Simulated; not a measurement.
`[CH3][Ge]([CH3])([CH3])[F]` + HCl → `[CH3][Ge]([CH3])([CH3])[Cl]` + H–F at 400 K and 1 bar (ligand exchange at a Ge–F bond).

Isolated molecules relaxed with PBE0-D4/def2-TZVP; ΔE leaves out vibrations. CBS: MP2 limit from def2 TZ/QZ plus the TZ coupled-cluster correction, frozen cores. This one scheme is used for every species. For Ge outer-core shells are correlated without core-valence functions, which leaves a few kJ/mol of doubt a bond. Scalar relativity is left out up to krypton.

| species | CCSD(T)/CBS energy (Eh) | H − E (kJ/mol) | S (J/(mol·K)) |
| --- | --- | --- | --- |
| `[CH3][Ge]([CH3])([CH3])[F]` | -2295.55701 | 335.0 | 418.6 |
| HCl | -460.38127 | 29.6 | 195.4 |
| `[CH3][Ge]([CH3])([CH3])[Cl]` | -2655.54911 | 334.2 | 426.7 |
| H–F | -100.39570 | 36.5 | 182.2 |

H − E and S are ideal-gas, rigid-rotor, harmonic terms from PBE0-D4/def2-TZVP. 1 Eh = 2625.50 kJ/mol, R = 8.31446 J/(mol·K).

Problem. By hand: ΔE, ΔH, ΔS and ΔG.

Solution. ΔE = (-2655.54911) + (-100.39570) − (-2295.55701) − (-460.38127) = -0.00653 Eh = -17.1 kJ/mol. Δ(H − E) = 334.2 + 36.5 − 335.0 − 29.6 = 6.1, so ΔH = -11.0 kJ/mol. ΔS = 426.7 + 182.2 − 418.6 − 195.4 = -5.1 J/(mol·K). ΔG = -11.0 − 400 × (-5.1)/1000 = -9.0 kJ/mol.

Problem. By hand: the equilibrium constant, and the temperature at which ΔG would vanish if ΔH and ΔS stayed fixed.

Solution. log₁₀ K = −ΔG/(RT ln 10) = 1.2. ΔG = 0 at ΔH/ΔS = 2157 K, though so small a ΔS makes that figure unsure.

The number of gas molecules stays the same, so ΔS is small and ΔH decides. A doubt of 5 kJ/mol in ΔE shifts log₁₀ K by 0.7 here. These are equilibria of isolated gas molecules and say nothing of rates. Largest T1 diagnostic: 0.010 (customary marks: 0.02 for closed shells, 0.045 for open ones).

Wall-clock times of runs on species here (2 to 14 atoms): PBE0-D4/def2-TZVP relaxation (4 runs), 0.65 to 20 s each on 2 to 4 threads, plus one NVIDIA H100 GPU for one of the runs; PBE0-D4/def2-TZVP vibrational analysis (4 runs), 1.2 s to 4 min each on 2 to 4 threads, plus one NVIDIA H100 GPU for one of the runs. They ran on AMD EPYC 7R13 or Arm Neoverse V2 (where recorded). Some hosts and some GPUs were shared, and the program was a development build.
